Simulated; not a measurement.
A set of 12 reactions (isomerisation), with CCSD(T)/CBS values in kJ/mol:

```csv
reaction,ΔE
`c1c[nH]cn1` → `N=C1CC1=N`,277.3
`Cl[SiH]1BCN1` → `Cl[SiH2]B1CN1`,5.0
`C=NB[SiH3]` → `NB1C[SiH2]1`,-27.2
`CC=C(O)O` → `CCOC=O`,-51.4
`BOC(O)O` → `OBOCO`,-162.3
`C1=C[C@H]2CC[C@@H]1C2` → `C=C1CCCC1=C`,21.7
`NBC1N[SiH2]1` → `BN[SiH]1CN1`,-39.5
`CC(C)=CN` → `C1CCNC1`,-10.5
`CCB(O)O` → `BCOCO`,462.4
`[CH3][Al]([Cl])[BH]O` → `O[B]([AlH2])CCl`,220.7
`[SiH3]C1=COBN1` → `N=C1CB1[SiH2]O`,321.2
`BC(F)([SiH3])[SiH3]` → `F[SiH2]BC[SiH3]`,-221.4
```

Calculated with an electronic-structure code (gas phase, PBE0-D4/def2-TZVP geometries, no zero-point term in ΔE). CCSD(T)/CBS is the MP2 limit (def2-TZVPP, def2-QZVPP) plus CCSD(T) − MP2 in def2-TZVPP, frozen cores. This one scheme is used for every species. Functionals use def2-TZVPP. B3LYP here is the variant with VWN-RPA as its local correlation; programs differ in this. Each species was taken in one conformer, which may not be the lowest. Close contacts that the SMILES don't draw, and that count in the energies: Cl···Al 2.60 Å in `O[B]([AlH2])CCl`.

Q: Give the mean, mean absolute and largest difference (level minus CCSD(T)/CBS, kJ/mol) for: PBE-D4, r2SCAN-D4, PBE0-D4, B3LYP-D4, ωB97X-V, ωB97M-V, PBE0, B3LYP, HF/def2-TZVPP, MP2/def2-TZVPP, CCSD/def2-TZVPP, HF/def2-QZVPP, HF/CBS(def2), MP2/CBS(def2). (Best estimate.)

A: The calculation gave: 
| level | mean | mean absolute | largest |
| --- | --- | --- | --- |
| PBE-D4 | -2.7 | 10.7 | 16.9 |
| r2SCAN-D4 | -1.1 | 5.1 | -11.1 |
| PBE0-D4 | -0.8 | 4.9 | -8.8 |
| B3LYP-D4 | -1.6 | 9.6 | -28.5 |
| ωB97X-V | -2.5 | 6.3 | -17.9 |
| ωB97M-V | -0.5 | 3.5 | 12.5 |
| PBE0 | -1.6 | 4.6 | -8.6 |
| B3LYP | -3.2 | 11.9 | -34.4 |
| HF/def2-TZVPP | -3.3 | 12.0 | -30.3 |
| MP2/def2-TZVPP | 2.9 | 7.5 | 18.3 |
| CCSD/def2-TZVPP | -1.6 | 2.9 | -7.7 |
| HF/def2-QZVPP | -3.3 | 12.2 | -30.5 |
| HF/CBS(def2) | -3.3 | 12.2 | -30.5 |
| MP2/CBS(def2) | 3.8 | 8.7 | 24.8 |

The largest T1 diagnostic in the set is 0.017, for `C=NB[SiH3]` (customary mark 0.02).

CCSD(T)/CBS is a level of theory with its own doubt, and the functionals carry their triple-zeta basis error, so these figures describe this set and don't rank the functionals.

Wall times of runs on species here (9 to 17 atoms): PBE-D4/def2-TZVPP single point (24 runs), 1 to 5 s each on 2 to 4 threads, plus one NVIDIA H100 GPU for 2 of the runs; wB97X-V/def2-TZVPP single point (24 runs), 2.6 to 14 s each on 2 to 4 threads, plus one NVIDIA H100 GPU for 2 of the runs; CCSD(T)/def2-QZVPP single point, 19 s on one NVIDIA H100 GPU, with 2 threads; PBE0-D4/def2-TZVP vibrational analysis (8 runs), 84 s to 6.2 min each on 2 to 4 threads. They ran on various AMD EPYC, Arm Neoverse and Intel Xeon processors (where recorded). Some hosts and some GPUs were shared, so the times are rough. The program was a development build.
